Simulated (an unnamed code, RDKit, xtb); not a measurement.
Species: C₃H₈O (charge 0, singlet). SMILES: CCCO

Atoms: C1, C2, C3, O4, H5, H6, H7, H8, H9, H10, H11, H12. Bonds: C1-C2, C1-H5, C1-H6, C1-H7, C2-C3, C2-H8, C2-H9, C3-O4, C3-H10, C3-H11, O4-H12.

Optimised bond lengths (Å) and angles (degrees) at several levels: GFN-FF with xtb; MMFF94 with RDKit; UFF with RDKit; GFN1-xTB with xtb; GFN2-xTB with xtb; B3LYP-D3(BJ)/def2-TZVP with the unnamed code.

```
coordinate  GFN-FF  MMFF94    UFF  GFN1-xTB  GFN2-xTB  B3LYP-D3(BJ)/def2-TZVP
----------  ------  ------  -----  --------  --------  ----------------------
C1-C2        1.519   1.518  1.526     1.526     1.522                   1.526
C1-H5        1.091   1.095  1.111     1.091     1.088                   1.093
C1-H7        1.092   1.094  1.110     1.090     1.087                   1.091
C2-C3        1.524   1.521  1.528     1.528     1.525                   1.516
C3-O4        1.416   1.421  1.400     1.415     1.412                   1.426
C3-H10       1.098   1.095  1.113     1.104     1.100                   1.098
O4-H12       0.985   0.972  0.992     0.965     0.962                   0.962
C2-C1-H5     111.2   111.0  110.3     110.6     110.6                   111.3
C2-C1-H7     112.0   110.3  109.5     110.2     110.3                   111.1
```
